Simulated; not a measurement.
ClCu, triplet, at a GFN2-xTB geometry (such geometries of metal compounds can be far from the true shape) (the multiplicity is a formal guess); B3LYP/6-31G**.

This input is right and runs as meant.

The input:
Input:
```yaml
crystal:
  periodic: [false, false, false]
  atoms:
    - {symbol: Cu, position_ang: [-0.00000000, -0.00000000, -0.78379974]}
    - {symbol: Cl, position_ang: [0.00000000, 0.00000000, 1.33707015]}
basis:
  gaussian:
    orbitals: 6-31G__.json
hamiltonian:
  xc: b3lyp
magnetization: {spin_polarized: true, initial_magnetization: 2}
```
The basis file holds 6-31G** in the JSON format of the Basis Set Exchange.

It converges to -2100.41335 Eh.

Edit:
Input:
```diff
   gaussian:
-    orbitals: 6-31G__.json
+  orbitals: 6-31G__.json
 hamiltonian:
```

Problem. Predict the outcome of the edited job.

Solution. The block under gaussian lost its indent. The program stops before any SCF cycle: `Error: YAML parse error: error: line 7 column 11: 'gaussian:' is empty; name the basis at 'orbitals', or remove the key`.

Edit:
```diff
   atoms:
-    - {symbol: Cu, position_ang: [-0.00000000, -0.00000000, -0.78379974]}
+    - {symbol: Cu, position: [-0.00000000, -0.00000000, -0.78379974]}
```

Problem. Predict the outcome of the edited job.

Solution. position was typed without its unit. The program stops before any SCF cycle: `Error: invalid value for 'crystal.atoms': an atom of a molecule in open space has symbol and position_ang alone`.

Edit:
```diff
   atoms:
-    - {symbol: Cu, position_ang: [-0.00000000, -0.00000000, -0.78379974]}
+    - {symbol: Cu, position_ang: [0.00000000, 0.00000000, 0.70080918]}
```

Problem. What does the program do after this edit?

Solution. Two atoms were placed far too close. The run ends without an error, but with the wrong result: -2082.81970 Eh against -2100.41335 Eh for the correct input (17.59 Eh).

Edit:
```diff
 crystal:
-  periodic: [false, false, false]
   atoms:
```

Problem. Predict the outcome of the edited job.

Solution. periodic was left out. The program stops before any SCF cycle: `Error: YAML parse error: error: line 2 column 3: crystal: missing field 'lattice' (a structure is typed as 'lattice' and 'atoms', a molecule's as 'atoms' in Å alone, or read from a run's directory, 'checkpoint')`.
